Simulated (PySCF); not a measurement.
## SMILES CC(C)C1=C[P@]1(=O)C1CCCCC1, C11H19OP

Geometry (Å), atoms numbered from 1 in this order:
```xyz
32

C     4.3413    0.1568    0.1299
C     2.9770    0.8439    0.0776
C     2.8030    1.8500    1.2173
C     1.8891   -0.1538    0.1524
C     1.6821   -1.4820    0.1420
P     0.1852   -0.5701    0.5520
O    -0.3780   -0.5106    1.9108
C    -0.9073   -0.4208   -0.9359
C    -1.8579   -1.6107   -1.0237
C    -2.9368   -1.5430    0.0514
C    -3.6990   -0.2262   -0.0441
C    -2.7365    0.9426    0.1362
C    -1.6512    0.9110   -0.9350
H     4.4485   -0.5397   -0.6985
H     4.4462   -0.3943    1.0617
H     5.1389    0.8936    0.0700
H     2.8817    1.3807   -0.8763
H     2.9224    1.3513    2.1767
H     1.8060    2.2864    1.1846
H     3.5392    2.6471    1.1421
H     2.2624   -2.3782    0.0474
H    -0.2074   -0.4510   -1.7780
H    -2.3296   -1.6114   -2.0116
H    -1.2852   -2.5371   -0.9201
H    -2.4704   -1.6179    1.0340
H    -3.6218   -2.3857   -0.0657
H    -4.1902   -0.1548   -1.0188
H    -4.4729   -0.1895    0.7244
H    -3.2782    1.8896    0.0807
H    -2.2711    0.8726    1.1192
H    -0.9381    1.7243   -0.7681
H    -2.1068    1.0584   -1.9195
```

Computed with GIAO HF/pcSseg-1 magnetisability, rotational g tensor and spin-rotation constants, non-relativistic, gas phase (PySCF 2.14.0). Geometry: GFN2-xTB.

How diamagnetic is it, and how anisotropic?

Isotropic -2268 × 10⁻³⁰ J/T², or -136.6 × 10⁻⁶ cm³/mol; principal values -2468, -2189, -2147 × 10⁻³⁰ J/T², anisotropy 302 × 10⁻³⁰ J/T² (root of half the summed squared differences of the principal values). The susceptibility is in cgs units.

Split it along the inertial axes a, b, c into diamagnetic and paramagnetic parts about the centre of mass, with the quadrupole moment.


```tsv
axis	χ (10⁻⁶ cm³/mol)	diamagnetic (10⁻⁶ cm³/mol)	paramagnetic (10⁻⁶ cm³/mol)	summed x² of all electrons (Å²)	quadrupole Θ (D Å)
a	-132.0	-992.0	860.0	702.2	+9.55
b	-130.5	-3379.6	3249.1	139.4	+3.49
c	-147.3	-3570.5	3423.2	94.4	-13.04
```
Anisotropies 2χaa − χbb − χcc = +13.7 and 2χbb − χaa − χcc = +18.4 × 10⁻⁶ cm³/mol. Θ is traceless in Buckingham's convention.

And the rotational g tensor?


```tsv
axis	rotational constant (GHz)	g	nuclear part	electronic part
a	1.5716	-0.0228	0.6122	-0.6350
b	0.3885	-0.0053	0.5878	-0.5931
c	0.3683	-0.0004	0.5919	-0.5923
```
Asymmetric top; isotopes 12C, 1H, 16O, 31P; no vibrational averaging.

Cost: the PySCF run behind this (32 atoms in its input) took 1.9 min of wall time on one thread of Arm Neoverse V1, with a peak memory of 1.8 GiB. The host was shared, so the time is rough.
